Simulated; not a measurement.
Reaction (redistribution): `[Cl][SnH3]` + `O=C=[N][SnH2][F]` → `O=C=[N][SnH2][Cl]` + `[F][SnH3]`

Gas-phase electronic energies from the program, PBE0-D4/def2-TZVP geometries. CCSD(T)/CBS adds triple-zeta CCSD(T) − MP2 to the extrapolated MP2 energy (def2 sets, frozen cores). Functionals use def2-TZVPP. Elements past krypton have def2 core potentials. For Sn outer-core shells are correlated without core-valence functions, which leaves a few kJ/mol of doubt a bond. One conformer a species, not always the lowest.

```csv
level,ΔE (kJ/mol)
BHLYP-D4,2.5
revPBE,3.3
PBE0,3.6
CCSD/def2-TZVPP,3.3
```

(1) What does CCSD(T)/CBS give? (Estimate.)

Largest T1 diagnostic among the species: 0.016.

## Answers

(1) The program gave: +2.8 kJ/mol. The listed levels differ from it by -0.3, 0.5, 0.8, 0.5 kJ/mol.

Leaving LDA and LC-ωPBE aside and taking each functional with its dispersion term where it has one, the values, not all of them listed here, spread over 2.0 kJ/mol, from BLYP-D4 to PBE-QIDH.

CCSD(T)/CBS has its own doubt, a few kJ/mol and more with outer-core shells, so smaller differences from it don't rank the levels.

Wall-clock times of runs on species here (5 to 7 atoms): BLYP-D4/def2-TZVPP single point (4 runs), 0.65 to 0.95 s each; PBE0-D4/def2-TZVP vibrational analysis (4 runs), 15 to 58 s each. They ran on 2 to 4 threads (processor not recorded). The program was a development build.
